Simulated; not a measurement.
Pa II, 90 electrons, occupied as [Rn] 5f2 6d1.5 7s0.5 (fractional occupations, a model configuration). Calculated with a radial shooting solver on a logarithmic mesh with Libxc functionals: non-relativistic Kohn-Sham, r2SCAN, spin-polarised, spherical densities, point nucleus; open shells are filled with parallel spins first (spin-orbit coupling, left out, can overturn this in heavy ions); meta-GGA in the generalised Kohn-Sham scheme; relativity is left out, which matters for an element this heavy.

Unscreened Slater integrals over Kohn-Sham orbitals (eV). They are taken over the spin-up orbitals.

\begin{tabular}{lr}
integral & value \\ \hline
F0(7s,7s) & 5.6048 \\
F0(7s,6d) & 6.4621 \\
G2(7s,6d) & 1.7504 \\
F0(7s,5f) & 7.1236 \\
G3(7s,5f) & 0.36281 \\
F0(7s,6p) & 6.8894 \\
G1(7s,6p) & 0.50418 \\
F0(6d,6d) & 8.5956 \\
F2(6d,6d) & 4.5128 \\
F4(6d,6d) & 2.9900 \\
F0(6d,5f) & 10.632 \\
F2(6d,5f) & 3.5445 \\
F4(6d,5f) & 1.9030 \\
G1(6d,5f) & 2.0950 \\
G3(6d,5f) & 1.5681 \\
G5(6d,5f) & 1.1804 \\
F0(6d,6p) & 9.9852 \\
F2(6d,6p) & 4.8276 \\
G1(6d,6p) & 5.4878 \\
G3(6d,6p) & 3.4224 \\
F0(5f,5f) & 18.065 \\
F2(5f,5f) & 8.9148 \\
F4(5f,5f) & 5.7836 \\
F6(5f,5f) & 4.2308 \\
F0(5f,6p) & 14.229 \\
F2(5f,6p) & 6.2230 \\
G2(5f,6p) & 4.0341 \\
G4(5f,6p) & 2.9870 \\
F0(6p,6p) & 12.578 \\
F2(6p,6p) & 6.8926 \\
\end{tabular}

Derived for the open shells (J is the average intra-shell exchange parameter used in DFT+U). 5f: F4/F2 = 0.649, F6/F2 = 0.475, J = (286 F2 + 195 F4 + 250 F6)/6435 = 0.7358 eV. 6d: Racah B = F2/49 - 5 F4/441 = 0.05820 eV, C = 35 F4/441 = 0.2373 eV, C/B = 4.08, F4/F2 = 0.663, J = (F2 + F4)/14 = 0.5359 eV.

Timing: the calculation behind this took 0.23 s (wall time) on one thread (processor not recorded).
